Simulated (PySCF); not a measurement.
Isomers of C6H8ClFO, one GFN2-xTB conformer each. Single-point energies are computed at PBE0/pcSseg-1 (PySCF, gas phase, no added dispersion term), electronic only.

```
                          SMILES  GFN2-xTB relative energy (kJ/mol)
          CC1(C)C[C@]1(F)C(=O)Cl                               94.7
F[C@@]12CC[C@@H](O1)[C@@H](Cl)C2                                0.0
       CO[C@@H]1C[C@]1(Cl)/C=C/F                              196.8
           C=CC[C@](C)(F)C(=O)Cl                              139.4
        C=CC[C@@H]1O[C@@]1(F)CCl                              193.9
            CC(C)/C(F)=C\C(=O)Cl                               90.5
     C=C[C@@H](Cl)[C@@](C)(F)C=O                              197.7
            CC(C)/C=C(/Cl)C(=O)F                              102.7
        C[C@@H]1COC=C(Cl)[C@H]1F                               58.5
 C[C@H]1[C@@H](C(=O)Cl)C[C@@H]1F                               61.3
```

Conformers: `[CH3:1][C:2]1([CH3:3])[CH2:4][C@:5]1([F:6])[C:7](=[O:8])[Cl:9]` with C4–C5–C7–O8 -25°; `[CH3:1][O:2][C@@H:3]1[CH2:4][C@:5]1([Cl:6])/[CH:7]=[CH:8]/[F:9]` with C1–O2–C3–C4 157°, C4–C5–C7–C8 143°; `[CH2:1]=[CH:2][CH2:3][C@:4]([CH3:5])([F:6])[C:7](=[O:8])[Cl:9]` with C1–C2–C3–C4 115°, C2–C3–C4–C5 -178°, C3–C4–C7–O8 -71°; `[CH2:1]=[CH:2][CH2:3][C@@H:4]1[O:5][C@@:6]1([F:7])[CH2:8][Cl:9]` with C1–C2–C3–C4 118°, C2–C3–C4–O5 159°, O5–C6–C8–Cl9 140°; `[CH3:1][CH:2]([CH3:3])/[C:4]([F:5])=[CH:6]\[C:7](=[O:8])[Cl:9]` with C1–C2–C4–F5 -83°, C4–C6–C7–O8 -6°; `[CH2:1]=[CH:2][C@@H:3]([Cl:4])[C@@:5]([CH3:6])([F:7])[CH:8]=[O:9]` with C1–C2–C3–Cl4 118°, C2–C3–C5–C6 -175°, C3–C5–C8–O9 55°; `[CH3:1][CH:2]([CH3:3])/[CH:4]=[C:5](/[Cl:6])[C:7](=[O:8])[F:9]` with C1–C2–C4–C5 128°, C4–C5–C7–O8 4°; `[CH3:1][C@@H:2]1[CH2:3][O:4][CH:5]=[C:6]([Cl:7])[C@H:8]1[F:9]` with C1–C2–C3–O4 -62°, C2–C3–O4–C5 -42°, C3–O4–C5–C6 10°, C5–C6–C8–F9 -101°; `[CH3:1][C@H:2]1[C@@H:3]([C:4](=[O:5])[Cl:6])[CH2:7][C@@H:8]1[F:9]` with C2–C3–C4–O5 90°, C1–C2–C3–C4 15°, C2–C3–C7–C8 -10°, C3–C7–C8–F9 127°, C1–C2–C8–C7 -132°.

**Question.** What does PBE0/pcSseg-1 give for the same structures?

**Answer.** 
```tsv
SMILES	PBE0/pcSseg-1 E (Eh)	PBE0/pcSseg-1 (kJ/mol)	GFN2-xTB (kJ/mol)	point group
F[C@@]12CC[C@@H](O1)[C@@H](Cl)C2	-868.05452	0.0	0.0	C1
CC(C)/C(F)=C\C(=O)Cl	-868.04867	15.4	90.5	C1
CC(C)/C=C(/Cl)C(=O)F	-868.04646	21.1	102.7	near Cs
C[C@H]1[C@@H](C(=O)Cl)C[C@@H]1F	-868.04165	33.8	61.3	C1
CC1(C)C[C@]1(F)C(=O)Cl	-868.03504	51.1	94.7	C1
C=CC[C@](C)(F)C(=O)Cl	-868.03456	52.4	139.4	C1
C[C@@H]1COC=C(Cl)[C@H]1F	-868.03118	61.3	58.5	C1
C=C[C@@H](Cl)[C@@](C)(F)C=O	-868.01570	101.9	197.7	C1
C=CC[C@@H]1O[C@@]1(F)CCl	-867.99451	157.5	193.9	C1
CO[C@@H]1C[C@]1(Cl)/C=C/F	-867.97617	205.7	196.8	C1
```

Both levels put the same isomer lowest; measured from each level's own lowest isomer, the values differ by up to 95.8 kJ/mol (C=C[C@@H](Cl)[C@@](C)(F)C=O: 197.7 against 101.9). As drawn, the highest has a three-membered ring and a C=C bond outside aromatic rings, which the lowest lacks. Neighbours about 10 kJ/mol apart or less (CC(C)/C(F)=C\C(=O)Cl and CC(C)/C=C(/Cl)C(=O)F; CC1(C)C[C@]1(F)C(=O)Cl and C=CC[C@](C)(F)C(=O)Cl; C=CC[C@](C)(F)C(=O)Cl and C[C@@H]1COC=C(Cl)[C@H]1F) can change places with a better method, another conformer or zero-point energy.

**Question.** Which frontier levels, dipoles and rotational constants go with these structures?

**Answer.** 
```tsv
SMILES	HOMO (eV, PBE0/pcSseg-1)	LUMO (eV)	dipole (D)	A, B, C (MHz)
F[C@@]12CC[C@@H](O1)[C@@H](Cl)C2	-8.02	0.50	3.59	2537, 1103, 929.6
CC(C)/C(F)=C\C(=O)Cl	-8.25	-2.08	2.87	2672, 705.9, 621.7
CC(C)/C=C(/Cl)C(=O)F	-7.89	-2.19	3.50	1955, 864.3, 686.0
C[C@H]1[C@@H](C(=O)Cl)C[C@@H]1F	-8.66	-1.24	1.54	2756, 834.2, 742.2
CC1(C)C[C@]1(F)C(=O)Cl	-8.31	-1.30	3.26	2262, 1039, 863.0
C=CC[C@](C)(F)C(=O)Cl	-7.89	-1.26	2.37	1458, 1328, 1027
C[C@@H]1COC=C(Cl)[C@H]1F	-6.78	-0.09	2.74	2010, 1083, 945.1
C=C[C@@H](Cl)[C@@](C)(F)C=O	-7.89	-1.50	0.71	1567, 1262, 899.7
C=CC[C@@H]1O[C@@]1(F)CCl	-7.78	0.10	1.21	1781, 920.6, 712.7
CO[C@@H]1C[C@]1(Cl)/C=C/F	-6.85	0.21	1.66	1472, 1039, 735.5
```

**Question.** As an exercise, what shares would exp(−E/RT) give at 500 K from these electronic energies alone (no entropy, no degeneracies)?

**Answer.** RT = 4.157 kJ/mol: F[C@@]12CC[C@@H](O1)[C@@H](Cl)C2 97.0 %, CC(C)/C(F)=C\C(=O)Cl 2.4 %, CC(C)/C=C(/Cl)C(=O)F 0.6 %, C[C@H]1[C@@H](C(=O)Cl)C[C@@H]1F under 0.1 %, CC1(C)C[C@]1(F)C(=O)Cl under 0.1 %, C=CC[C@](C)(F)C(=O)Cl under 0.1 %, C[C@@H]1COC=C(Cl)[C@H]1F under 0.1 %, C=C[C@@H](Cl)[C@@](C)(F)C=O under 0.1 %, C=CC[C@@H]1O[C@@]1(F)CCl under 0.1 %, CO[C@@H]1C[C@]1(Cl)/C=C/F under 0.1 %.

Cost: 10 timed runs behind this (PBE0/pcSseg-1 NMR shielding; inputs of 17 atoms) took 33 s to 4.5 min of wall time each (median 42 s), on one thread of various AMD EPYC, Arm Neoverse and Intel Xeon processors (where recorded). Some hosts were shared with other jobs.
